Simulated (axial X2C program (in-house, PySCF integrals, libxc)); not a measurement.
# Worked dissociation energy of RgS: PBE0, scalar-relativistic

Computed with an axial X2C code built on PySCF integrals. Spin-free means the one-electron spin-free X2C Hamiltonian. Basis: Rg dyall-cv3z [14s16p12d8f4g], S dyall-av3z [9s8p3d2f] (cores contracted in-house); Gaussian nuclei, density fitting, unrestricted open shells. Masses: Rg 282 u (mass number), S 31.972 u.

Molecular state: M_S = 1/2, Λ = 1 (beyond evenly filled blocks: π+α, π+β, π-α).

| Quantity | Value |
| --- | --- |
| E(Rg) (2M_S = 1, M_L = 0) | -45891.242877 hartree |
| E(S) (2M_S = 2, M_L = 0) | -399.078167 hartree |
| E(RgS) at Re | -46290.418275 hartree |
| ωe | 489.9 cm⁻¹ |
| ωexe | 1.53 cm⁻¹ |

Task: Work out De and D0.

Result: De = -45891.242877 + (-399.078167) − (-46290.418275) = 0.09723 hartree = 2.646 eV. The zero-point energy is ωe/2 − ωexe/4 = 245 cm⁻¹ = 0.030 eV, so D0 = 2.615 eV.

Occupations by symmetry block were frozen at the best pattern of an incomplete PBE0 search. De is counted from the lowest determinant-based energies of the atoms at the same level, without counterpoise correction. Without a current term, density functionals place determinants with orbital angular momentum somewhat too high. Spin–orbit coupling changes these values markedly for this molecule (Re by over 0.02 Å or De by over 0.25 eV), so the spin-free numbers are a model.

Each atomic determinant is the lowest at this level and need not be a pure term. Totals compare only within one Hamiltonian and basis.

Cost: the run behind this (2 atoms in its input) took 14 s on one thread of Arm Neoverse V2. The host was shared with other jobs, which can slow a run.
